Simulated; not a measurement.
Computed with an electronic-structure code on PBE0-D4/def2-TZVP structures; ΔE is electronic, products minus reactants. CBS: MP2 limit from def2 TZ/QZ plus the TZ coupled-cluster correction, frozen cores. This one scheme is used for every species. DFT in def2-TZVPP. B3LYP here is the variant with VWN-RPA as its local correlation; programs differ in this. Each species was taken in one conformer, which may not be the lowest.

`C[SiH2][SiH2][SiH2]F` + H–F → `F[SiH2][SiH2]F` + `C[SiH3]`  (cleavage of the Si–Si bond)

```csv
level,ΔE (kJ/mol),difference from CCSD(T)/CBS
PBE-D4,-83.3,21.1
r2SCAN-D4,-103.5,0.9
PBE0-D4,-87.6,16.8
B3LYP-D4,-108.9,-4.5
ωB97X-V,-109.8,-5.4
ωB97M-V,-111.8,-7.4
B2PLYP,-119.5,-15.1
PBE,-92.1,12.3
r2SCAN,-106.3,-1.9
PBE0,-95.9,8.5
B3LYP,-122.9,-18.5
HF/def2-TZVPP,-147.1,-42.7
MP2/def2-TZVPP,-108.5,-4.1
SCS-MP2/def2-TZVPP,-119.3,-14.9
CCSD/def2-TZVPP,-111.1,-6.7
CCSD(T)/def2-TZVPP,-105.1,-0.7
HF/def2-QZVPP,-150.1,-45.7
MP2/def2-QZVPP,-109.2,-4.8
SCS-MP2/def2-QZVPP,-119.8,-15.4
HF/CBS(def2),-150.5,-46.1
MP2/CBS(def2),-107.8,-3.4
CCSD/CBS(def2),-110.5,-6.1
CCSD(T)/CBS,-104.4,0
```

Largest T1 diagnostic among the species: 0.012.

From PBE to PBE0 (25 % exact exchange), in def2-TZVPP and without D4, ΔE moves by −3.8 kJ/mol. In def2-TZVPP, CCSD(T) changes the Hartree–Fock value by +42.0 kJ/mol (the triples alone add +6.0 kJ/mol) and MP2 changes it by +38.6 kJ/mol. The D4 term adds +14.0 kJ/mol with B3LYP and +8.2 kJ/mol with PBE0; it sums over pairs of atoms, weighted by their polarisabilities, and B3LYP, whose exchange is more repulsive, gets the larger term.

CCSD(T)/CBS has its own doubt, a few kJ/mol and more with outer-core shells, so smaller differences from it don't rank the levels.

Wall-clock times of runs on species here (2 to 14 atoms): PBE-D4/def2-TZVPP single point (4 runs), 0.2 to 2.4 s each on 2 to 4 threads, plus one NVIDIA H100 GPU for one of the runs; PBE0-D4/def2-TZVP relaxation (4 runs), 0.76 to 36 s each on 2 to 4 threads, plus one NVIDIA H100 GPU for one of the runs. They ran on AMD EPYC 7R13 or Arm Neoverse V2 (where recorded). Some hosts and some GPUs were shared with other jobs. The program was a development build.
